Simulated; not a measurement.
Values are calculated unless marked as measured or tabulated.
Lr10+, 93 electrons, occupied as [Rn] 5f6 7d1 (not the ground configuration).

Code: a radial shooting solver on a logarithmic mesh with Libxc functionals. Model: Dirac Kohn-Sham, BLYP, spin-unpolarised, spherical densities, point nucleus; open shells are shared between the two j in proportion to 2j + 1.

Energy parts (hartree):
total: -37754.2283
kinetic: 50234.6828
electron-nucleus: -100528.4361
Hartree: 13127.7591
exchange-correlation: -588.2341

Orbitals (lengths in bohr, moments of r in powers of bohr; <r^-3> diverges for s and p1/2):
\begin{tabular}{lrrrrr}
orbital & occ. & eigenvalue (hartree) & <r^4> & <r^-3> & small-component weight \\ \hline
1s1/2 & 2 & -5661.615 & 1.034e-07 & - & 1.68e-01 \\
2s1/2 & 2 & -1112.030 & 0.00001317 & - & 4.06e-02 \\
2p1/2 & 2 & -1075.313 & 7.258e-06 & - & 4.07e-02 \\
2p3/2 & 4 & -823.6992 & 0.00001721 & 53700 & 3.25e-02 \\
3s1/2 & 2 & -295.9763 & 0.0004695 & - & 1.41e-02 \\
3p1/2 & 2 & -279.4918 & 0.0003903 & - & 1.41e-02 \\
3p3/2 & 4 & -219.8068 & 0.0007287 & 14020 & 1.16e-02 \\
3d3/2 & 4 & -195.3136 & 0.0004475 & 2522 & 1.15e-02 \\
3d5/2 & 6 & -184.1648 & 0.0005293 & 1800 & 1.10e-02 \\
4s1/2 & 2 & -85.61326 & 0.009032 & - & 5.35e-03 \\
4p1/2 & 2 & -77.99226 & 0.008956 & - & 5.24e-03 \\
4p3/2 & 4 & -61.54814 & 0.01548 & 3941 & 4.31e-03 \\
4d3/2 & 4 & -49.96109 & 0.01521 & 682.5 & 4.09e-03 \\
4d5/2 & 6 & -47.10362 & 0.01750 & 471.7 & 3.88e-03 \\
4f5/2 & 6 & -31.85472 & 0.01557 & 124.3 & 3.54e-03 \\
4f7/2 & 8 & -31.04519 & 0.01663 & 114.4 & 3.45e-03 \\
5s1/2 & 2 & -25.63572 & 0.1386 & - & 1.93e-03 \\
5p1/2 & 2 & -22.42998 & 0.1568 & - & 1.82e-03 \\
5p3/2 & 4 & -17.95063 & 0.2664 & 1076 & 1.47e-03 \\
5d3/2 & 4 & -13.31432 & 0.3683 & 166.0 & 1.27e-03 \\
5d5/2 & 6 & -12.63173 & 0.4228 & 113.3 & 1.20e-03 \\
6s1/2 & 2 & -8.83457 & 2.103 & - & 6.15e-04 \\
6p1/2 & 2 & -7.67346 & 2.702 & - & 5.49e-04 \\
5f5/2 & 2.57143 & -7.24200 & 0.9192 & 21.70 & 8.44e-04 \\
5f7/2 & 3.42857 & -7.10458 & 0.9803 & 19.81 & 8.20e-04 \\
6p3/2 & 4 & -6.57041 & 4.442 & 265.9 & 4.42e-04 \\
7d3/2 & 0.4 & -2.79847 & 78.39 & 13.69 & 1.50e-04 \\
7d5/2 & 0.6 & -2.74149 & 85.13 & 9.648 & 1.45e-04 \\
\end{tabular}

The highest occupied level is 7d5/2 at -74.600 eV. Summed over all electrons, <r^2> = 36.78 bohr^2, which gives a Langevin (diamagnetic) susceptibility term of -29.1 x 10^-6 cm^3/mol.

Run time: the run behind this took 0.28 s on one thread (processor not recorded).
